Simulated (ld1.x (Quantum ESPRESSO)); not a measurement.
## Transferability test, PAW potential for At

```json
{"Element": "At (Z = 85)", "Generator": "ld1.x (Quantum ESPRESSO) 7.5", "Type": "PAW", "Functional": "PBE", "Relativity": "scalar-relativistic", "Frozen core": "[Kr] 4d10 4f14", "Valence charge": "25", "Reference configuration": "5s2 5p6 5d10 6s2 6p5", "Partial waves": "5s (bound): rcut 1.00, rcutus 1.20 bohr; 6s (bound): rcut 1.00, rcutus 1.20 bohr; 5p (bound): rcut 1.15, rcutus 1.30 bohr; 6p (bound): rcut 1.15, rcutus 1.30 bohr; 5d (bound): rcut 1.20, rcutus 1.55 bohr; 5d channel at -2.2 Ry: rcut 1.20, rcutus 1.55 bohr; 5f channel at 0.3 Ry: rcut 1.45, rcutus 1.70 bohr", "Local potential": "all-electron potential smoothed inside 1.40 bohr (lloc = -1)", "Core correction": "a·sin(br)/r model core inside 1.00 bohr", "Augmentation charge": "BESSEL, radius 1.05 bohr"}
```

Energies are relative to the spin-unpolarised reference configuration 5s2 5p6 5d10 6s2 6p5; without spin polarisation the order of configurations can differ from experiment.

Its overlap operator is not positive definite in a basis up to 400 Ry (lowest eigenvalue s -2.48, p -0.06), so the file is unfit for use: the generalised eigenproblem breaks down once the basis is large enough, and its test numbers describe a broken file.

```csv
valence configuration,charge,ΔE all-electron (eV),error AE − PS (meV)
5s2 5p6 5d10 6s2 6p4,+1,10.484,-5.6
5s2 5p6 5d10 6s2 6p3,+2,29.187,-16
5s2 5p6 5d10 6s2 6p2,+3,56.813,-32
5s1 5p6 5d10 6s2 6p5,+1,195.145,+227
5s2 5p6 5d10 6s2 6p5.3,-0.3,-1.676,+0.7
5s2 5p6 5d9 6s2 6p5,+1,46.369,+10
5s2 5p6 5d10 6s2 6p4.5,+0.5,4.267,-2.2
```

The ghost test of this file was not conclusive.

The run behind this took 2.3 s (wall time) on one thread (processor not recorded).
